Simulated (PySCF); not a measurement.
C10H8S2, SMILES C1=CC(=C2C=CSC=C2)C=CS1. Atoms are numbered in the order given.

```xyz
20

C      0.0000    -1.3356     2.8223
C      0.0000    -1.2332     1.4748
C      0.0000     0.0000     0.6988
C      0.0000     0.0000    -0.6988
C      0.0000    -1.2332    -1.4748
C      0.0000    -1.3356    -2.8223
S      0.0000     0.0000    -3.9564
C      0.0000     1.3356    -2.8223
C      0.0000     1.2332    -1.4748
C      0.0000     1.2332     1.4748
C      0.0000     1.3356     2.8223
S      0.0000     0.0000     3.9564
H      0.0000    -2.3123     3.3113
H      0.0000    -2.1828     0.9397
H      0.0000    -2.1828    -0.9397
H      0.0000    -2.3123    -3.3113
H      0.0000     2.3123    -3.3113
H      0.0000     2.1828    -0.9397
H      0.0000     2.1828     0.9397
H      0.0000     2.3123     3.3113
```

Geometry optimised at B3LYP-D3(BJ)/def2-SVP.

All values below come from HF/def2-SVP (PySCF).

ESP charges are fitted to the potential on shells at 1.4 to 2.0 van der Waals radii. Atomic charges (e):

```
atom    IAO  meta-Löwdin  ESP fit
----  -----  -----------  -------
C1      ___        -0.18    -0.01
C2    -0.14        -0.10    -0.44
C3      ___        -0.02     0.31
C4      ___        -0.02     0.31
C5    -0.14        -0.10    -0.44
C6      ___        -0.18    -0.01
S7      ___         0.15    -0.13
C8      ___        -0.18    -0.01
C9    -0.14        -0.10    -0.44
C10   -0.14        -0.10    -0.44
C11     ___        -0.18    -0.01
S12     ___         0.15    -0.13
H13    0.15         0.11     0.17
H14    0.13         0.10     0.19
H15    0.13         0.10     0.19
H16    0.15         0.11     0.17
H17    0.15         0.11     0.17
H18    0.13         0.10     0.19
H19    0.13         0.10     0.19
H20    0.15         0.11     0.17
```

Question: Complete the blanks. (Estimate from the structure and the level; the computed values follow.)

Answer: 
- C1, IAO: -0.25
- C3, IAO: -0.03
- C4, IAO: -0.03
- C6, IAO: -0.25
- S7, IAO: 0.23
- C8, IAO: -0.25
- C11, IAO: -0.25
- S12, IAO: 0.23

Computed Mayer and Wiberg (Löwdin basis) orders of the bonds:
| bond | Mayer | Wiberg |
|---|---|---|
| C1–C2 | 1.87 | 1.86 |
| C2–C3 | 1.06 | 1.11 |
| C3–C4 | 1.70 | 1.58 |
| C4–C5 | 1.06 | 1.11 |
| C5–C6 | 1.87 | 1.86 |
| C6–S7 | 1.02 | 1.20 |
| S7–C8 | 1.02 | 1.20 |
| C4–C9 | 1.06 | 1.11 |
| C8–C9 | 1.87 | 1.86 |
| C3–C10 | 1.06 | 1.11 |
| C10–C11 | 1.87 | 1.86 |
| C1–S12 | 1.02 | 1.20 |
| C11–S12 | 1.02 | 1.20 |
| C1–H13 | 0.96 | 0.96 |
| C2–H14 | 0.98 | 0.92 |
| C5–H15 | 0.98 | 0.92 |
| C6–H16 | 0.96 | 0.96 |
| C8–H17 | 0.96 | 0.96 |
| C9–H18 | 0.98 | 0.92 |
| C10–H19 | 0.98 | 0.92 |
| C11–H20 | 0.96 | 0.96 |
